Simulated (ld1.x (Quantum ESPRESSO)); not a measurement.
**radium TM: all-electron and pseudo phase curves**

Ra (Z = 88), norm-conserving Troullier–Martins (Kleinman–Bylander form), made with ld1.x (Quantum ESPRESSO) 7.5 (PBEsol, fully relativistic). Core [Rn], reference 6d0 7s2 7p0. Waves: 7s (bound): rc 4.00 bohr; 7p (bound, empty): rc 4.20 bohr; 6d (bound, empty): rc 4.20 bohr. Local part: all-electron potential smoothed inside 4.20 bohr (lloc = -2). Core correction: Bessel-smoothed model core, default radius (core density twice the valence density).

Open shells are filled in proportion to 2j + 1 (rel_dist='average').

The phase is arctan(r·u′/u) with u = r·R(r), unwrapped; energies in Ry, scanned from -2 to 5 Ry. A pole is an energy at which the radial function vanishes at the test radius. The pseudo phase is shifted by a multiple of π to meet the all-electron one at the reference energy, and phase errors are pseudo minus all-electron; the curves can meet again beyond the range given. Levels narrower than the energy grid can be missing from the lists of poles.

For each channel, where are the poles, and over which energies does the pseudopotential scatter like the atom?

```json
{"channel": "s", "radius (bohr)": "4.56", "reference energy (Ry)": "-0.24", "poles, all-electron": "0.44, 3.54", "poles, pseudo": "0.36, 1.10, 3.55", "unbroken range about the reference energy with phases within 0.05 rad": "below 0.5", "phase error 1 Ry above the reference energy (rad)": "-0.506"}
{"channel": "p1/2", "radius (bohr)": "4.56", "reference energy (Ry)": "-0.09", "poles, all-electron": "-1.51, 0.97, 4.22", "poles, pseudo": "0.62, 2.05, 4.94", "unbroken range about the reference energy with phases within 0.05 rad": "-1.4 to 0.1", "phase error 1 Ry above the reference energy (rad)": "-0.335"}
{"channel": "p3/2", "radius (bohr)": "4.56", "reference energy (Ry)": "-0.07", "poles, all-electron": "-1.08, 1.29, 4.72", "poles, pseudo": "0.47, 2.97", "unbroken range about the reference energy with phases within 0.05 rad": "-0.8 to 0.1", "phase error 1 Ry above the reference energy (rad)": "-1.520"}
{"channel": "d3/2", "radius (bohr)": "4.56", "reference energy (Ry)": "-0.11", "poles, all-electron": "0.18, 2.46", "poles, pseudo": "0.18, 2.70", "unbroken range about the reference energy with phases within 0.05 rad": "below 0.8", "phase error 1 Ry above the reference energy (rad)": "+0.082"}
{"channel": "d5/2", "radius (bohr)": "4.56", "reference energy (Ry)": "-0.09", "poles, all-electron": "0.23, 2.55", "poles, pseudo": "0.24, 2.76", "unbroken range about the reference energy with phases within 0.05 rad": "below 0.9", "phase error 1 Ry above the reference energy (rad)": "+0.056"}
```

Phases in the s channel:

| E (Ry) | all-electron | pseudo |
| --- | --- | --- |
| -2.00 | 1.395 | 1.393 |
| -1.76 | 1.379 | 1.377 |
| -1.52 | 1.358 | 1.356 |
| -1.28 | 1.328 | 1.326 |
| -1.04 | 1.282 | 1.279 |
| -0.80 | 1.199 | 1.195 |
| -0.56 | 0.998 | 0.993 |
| -0.32 | 0.132 | 0.130 |
| -0.08 | -1.145 | -1.150 |
| 0.16 | -1.443 | -1.457 |
| 0.40 | -1.557 | -1.592 |
| 0.64 | -1.629 | -1.756 |
| 0.88 | -1.691 | -4.410 |
| 1.12 | -1.764 | -4.722 |
| 1.36 | -1.885 | -4.811 |
| 1.60 | -2.189 | -4.902 |
| 1.84 | -3.361 | -5.071 |
| 2.08 | -4.249 | -5.738 |
| 2.32 | -4.475 | -7.261 |
| 2.56 | -4.570 | -7.607 |
| 2.80 | -4.623 | -7.720 |
| 3.04 | -4.660 | -7.779 |
| 3.28 | -4.688 | -7.819 |
| 3.52 | -4.711 | -7.850 |
| 3.76 | -4.732 | -7.879 |
| 4.00 | -4.753 | -7.909 |
| 4.24 | -4.775 | -7.947 |
| 4.48 | -4.802 | -8.006 |
| 4.72 | -4.838 | -8.132 |
| 4.96 | -4.893 | -8.690 |

Time and hardware: the run behind this took 2.5 s of wall time on one thread (processor not recorded).
